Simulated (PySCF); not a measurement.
# Computed structure and properties of [Gd(OCH3)2]+

System: [Gd(OCH3)2]+ (singlet in the valence; each metal's 4f electrons, 7 of them, lie in its core potential, out of spins and levels); start: displaced along the imaginary mode (C2). Method: PySCF 2.14.0, RKS PBE0, Gd lcecp-1-SVP with ECP53, O def2-SVP, C def2-SVP, H def2-SVP; non-relativistic Hamiltonian with scalar-relativistic core potentials where named; density fitting; no spin-orbit coupling.

Input of the relaxation:

```python
mol = gto.M(atom='''
Gd     0.00000     0.00000    -0.46807
O      1.61846    -0.00805     0.66720
C      2.57736    -0.00840     1.69363
H      3.59140     0.23392     1.26429
H      2.30969     0.76198     2.47348
H      2.61675    -1.02582     2.18005
O     -1.61846     0.00805     0.66720
C     -2.57736     0.00840     1.69363
H     -3.59140    -0.23392     1.26429
H     -2.30969    -0.76198     2.47348
H     -2.61675     1.02582     2.18005''',
    basis={'Gd': 'lcecp-1-SVP', 'O': 'def2-SVP', 'C': 'def2-SVP', 'H': 'def2-SVP'},
    ecp={'Gd': 'lcecp-1-SVP'},
    charge=1, spin=0)
mf = dft.RKS(mol, xc='PBE0')
mf.grids.atom_grid = (50, 194)  # f atoms: unpruned, at least (60, 302)
mf = mf.density_fit()  # fitting sets: Gd AutoAux, O def2-universal-JKFIT, C def2-universal-JKFIT, H def2-universal-JKFIT
mf.conv_tol = 1e-08; mf.max_cycle = 55
mf.kernel(dm0)  # dm0: converged density of the start geometry
# quasi-Newton relaxation in Cartesian coordinates to a largest gradient under 0.00045 Eh/bohr, steps kept in the point group
```

Run from Python with OMP_NUM_THREADS=2; the lines above give its settings. Where DIIS fails, smearing, a level shift and second-order steps follow.
It took 20 s on 2 threads of Arm Neoverse V1, on a shared host, from the converged density of the start.

Course of the relaxation:

| step | energy above end (eV) | largest force component within the symmetry (eV/Å) |
| --- | --- | --- |
| 0 | 0.0725 | 0.795 |
| 1 | 0.0008 | 0.048 |
| 2 | 0.0000 | 0.029 |
| 3 | 0.0000 | 0.006 |

Relaxed geometry (C2):

```xyz
11

Gd    0.0000    0.0000   -0.4685
O     1.6183   -0.0085    0.6672
C     2.5769   -0.0091    1.6937
H     3.5706    0.2302    1.2840
H     2.3221    0.7381    2.4617
H     2.6245   -0.9999    2.1723
O    -1.6183    0.0085    0.6672
C    -2.5769    0.0091    1.6937
H    -3.5706   -0.2302    1.2840
H    -2.3221   -0.7381    2.4617
H    -2.6245    0.9999    2.1723
```

```tsv
contact	Å
Gd1–O2 (OCH3)	1.977
Gd1–O7 (OCH3)	1.977
```

On the finer grid (75, 302):

| Item | Value |
| --- | --- |
| HOMO | -12.00 eV |
| LUMO | -6.63 eV |
| Dipole about the centre of mass | 3.13 D |
| Set of Mulliken populations of Gd1 outside the core potential | s 2.11, p 6.13, d 1.26, f 0.08 |
| D3(BJ) dispersion energy (not in the energies) | -0.166 eV |

| atom | Mulliken (e) | Löwdin (e) | spin (e) |
| --- | --- | --- | --- |
| Gd1 | 1.42 | 1.15 | 0.00 |
| O2 | -0.54 | -0.27 | 0.00 |
| C3 | 0.12 | 0.08 | 0.00 |
| H4 | 0.07 | 0.04 | 0.00 |
| H5 | 0.07 | 0.04 | 0.00 |
| H6 | 0.07 | 0.04 | 0.00 |
| O7 | -0.54 | -0.27 | 0.00 |
| C8 | 0.12 | 0.08 | 0.00 |
| H9 | 0.07 | 0.04 | 0.00 |
| H10 | 0.07 | 0.04 | 0.00 |
| H11 | 0.07 | 0.04 | 0.00 |

The 4f levels lie in the core potential and are missing. Their spin isn't counted.

On the grid (50, 194), as all that follows. Harmonic modes: 2 unstable but soft, so probably a saddle point, though modes this soft are near the noise (counted below −25 cm⁻¹); lowest -37 cm⁻¹ (negative: unstable), highest 3153 cm⁻¹, zero-point energy 2.257 eV.

Taking off one OCH3 (charge -1, singlet; the rest: singlet) in vacuum, both parts rigid, costs 16.20 eV; the small basis without counterpoise inflates it. Most of it is the attraction of opposite charges; other ways to part are cheaper, and one spin state was tried for the rest.

Rigid scan of OCH3 along the line from its metal:

| distance to O2 (Å) | energy (eV) |
| --- | --- |
| 1.68 | 1.867 |
| 1.78 | 0.710 |
| 1.88 | 0.153 |
| 1.98 | 0.000 |
| 2.08 | 0.115 |
| 2.18 | 0.400 |
| 2.38 | 1.233 |
| 2.68 | 2.638 |
| 3.08 | 4.241 |
| 3.58 | 5.481 |

One start shape was tried, so this needn't be the lowest isomer.

An lcecp potential fixes the number of 4f electrons, so in runs with it no electron can move into or out of that shell.
